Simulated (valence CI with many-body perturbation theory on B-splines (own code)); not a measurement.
# Bk⁵⁸⁺ in three bases

Calculated by relativistic CI+MBPT: three valence electrons over a frozen Dirac-Fock core [Kr], a basis of 7 s, 7 p, 8 d, 6 f, 4 g, 1 h functions for each j, with the one-electron correlation potential Σ1 (screened to all orders), the two-electron term Σ2, the three-electron term Σ3, Breit, model QED; selected single and double excitations, second order for the rest, scaled by the run's own slope (own B-spline code, finite nucleus).

The last digits are not significant, and no measured levels were compared; by estimate large intervals hold to a few tenths of a per cent, small ones and those within an open d or f shell to about a per cent. The list stops below the first excitations out of the core. Only levels of the ground parity were solved; by the run's estimate the other parity begins above the list, which can be wrong where configurations are misplaced.

The reference run has the lowest level (4d3/2^3) J=3/2 and an ionisation energy of 3711.49 eV. Its largest variational space holds 4841 state functions.

Levels are named by their leading jj configuration (3d3/2^4 stands for four electrons in 3d with j = 3/2), which in mixed levels can hold well under half, so a name can repeat and another be missing. Letters in brackets count levels of one name in rising energy.

Changed runs:
A. basis 6 s, 6 p, 5 d, 5 f, 1 g
B. basis 5 s, 5 p, 4 d, 4 f

Excitation energies of the reference run in cm⁻¹, and shifts in cm⁻¹:

| Level | Reference | A | B |
| --- | --- | --- | --- |
| (4d3/2^2 4d5/2) J=5/2 [a] | 583536 | -199 | -575 |
| (4d3/2^2 4d5/2) J=3/2 | 608465 | -160 | -227 |
| (4d3/2^2 4d5/2) J=9/2 | 631910 | +7.5 | +203 |
| (4d3/2^2 4d5/2) J=7/2 | 633985 | -22 | +98 |
| (4d3/2^2 4d5/2) J=1/2 | 634678 | -83 | +112 |
| (4d3/2^2 4d5/2) J=5/2 [b] | 745874 | +114 | +794 |
| (4d3/2 4d5/2^2) J=7/2 [a] | 1207210 | -206 | -551 |
| (4d3/2 4d5/2^2) J=9/2 | 1232620 | -132 | -234 |
| (4d3/2 4d5/2^2) J=3/2 [a] | 1251590 | -109 | -180 |
| (4d3/2 4d5/2^2) J=1/2 | 1266100 | -52 | +225 |
| (4d3/2 4d5/2^2) J=5/2 [a] | 1266980 | -129 | -73 |
| (4d3/2 4d5/2^2) J=11/2 | 1276200 | +14 | +385 |
| Ionisation energy (eV) | 3711.49 | -0.05 | -0.13 |

Timing: 3 timed runs behind this took 48 to 57 s of wall time each, on one thread of Arm Neoverse N1. The hosts were shared with other jobs, which can slow a run.
